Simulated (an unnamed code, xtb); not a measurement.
**C3H5LiZn: which of two structures lies lower**

We compare X, a singlet given by its coordinates, with Y, a singlet given by its coordinates. Both are isolated molecules in the gas phase, relaxed with B3LYP/6-31G*.

X (Å):

```xyz
10

C    -0.8757   -1.4586   -0.5469
C    -0.4432   -0.4094    0.3123
C     0.4443   -0.5225    1.3737
Li    1.2571   -1.3721   -0.3981
Zn    0.5529   -2.1134   -2.5075
H    -0.9505   -2.4605   -0.1074
H    -1.6976   -1.2355   -1.2259
H    -0.6478    0.6065   -0.0363
H     0.5719   -1.4795    1.8864
H     0.7785    0.3549    1.9164
```

Close contacts (Å): C1–C2 1.42, C1–Li4 2.14, C1–Zn5 2.51, C2–C3 1.39, C2–Li4 2.08, C3–Li4 2.13, Li4–Zn5 2.34, C1–H6 1.10, C1–H7 1.09, C2–H8 1.09, C3–H9 1.09, C3–H10 1.08.

Y (Å):

```xyz
10

C    -0.7853   -0.3548    1.2166
C    -0.4168    0.6193    0.2795
C     0.3523    0.4610   -0.8903
Li    1.1193   -0.6582    2.2968
Zn    2.1804    0.1381    0.2890
H     0.4048    1.3052   -1.5738
H     0.3351   -0.5123   -1.3866
H    -0.6006    1.6540    0.5833
H    -1.4920   -0.0782    1.9984
H    -0.8490   -1.3971    0.8931
```

Close contacts (Å): C1–C2 1.40, C1–Li4 2.21, C2–C3 1.41, C3–Zn5 2.20, Li4–Zn5 2.41, C1–H9 1.09, C1–H10 1.09, C2–H8 1.09, C3–H6 1.09, C3–H7 1.09.

Energies in hartree; the thermal terms are from B3LYP/6-31G* harmonic frequencies (ideal gas, rigid rotor, one conformer each, 298.15 K, 1 atm) and include the zero-point energy:

|  | X | Y |
| --- | --- | --- |
| E, CCSD(T)/def2-SVP | −1902.221541 | −1902.214686 |
| E, MP2/def2-SVP | −1902.178995 | −1902.173727 |
| E, MP2/def2-TZVPP | −1903.150887 | −1903.145820 |
| zero-point energy | 0.070328 | 0.070221 |
| H(298 K) − E | 0.077861 | 0.077773 |
| G(298 K) − E | 0.039247 | 0.039542 |

Correct the CCSD(T) difference for the basis set by the MP2 change, then work out ΔE, ΔE₀, ΔH and ΔG for X → Y in kcal/mol (1 Eh = 627.51 kcal/mol) and the equilibrium ratio [Y]/[X].

1. Differences Y − X: CCSD(T) +0.006855, MP2 in the small set +0.005268, MP2 in the large set +0.005067 Eh.
2. ΔE = +0.006855 + (+0.005067 − (+0.005268)) = +0.006654 Eh = +4.18 kcal/mol.
3. ΔE₀ = ΔE + ΔZPE = +0.006654 + (−0.000107) Eh = +4.11 kcal/mol.
4. ΔH = ΔE + (−0.000088) Eh = +4.12 kcal/mol.
5. ΔG = ΔE + (+0.000295) Eh = +4.36 kcal/mol, so ΔS = (ΔH − ΔG)/T = −3.4 J/(mol K).
6. kT = 0.9442 mEh, so K = [Y]/[X] = exp(−ΔG/kT) = exp(−7.36) ≈ 6.4 × 10^−4.

Structure X is favoured at this temperature. An error of 1 kcal/mol in ΔG would change K by a factor of 5.4. Mirror images and further conformers aren't counted.

Other levels gave ΔE = +1.7 (B3LYP/6-31G*); +4.5 (HF/def2-SVP); +3.3 (MP2/def2-SVP); +4.3 (CCSD(T)/def2-SVP) kcal/mol. The correlated steps freeze 8 core orbitals; the last core shell of Li and Zn is correlated, in a basis made for valence electrons. Programs: unnamed code.

The unnamed code was a development build.
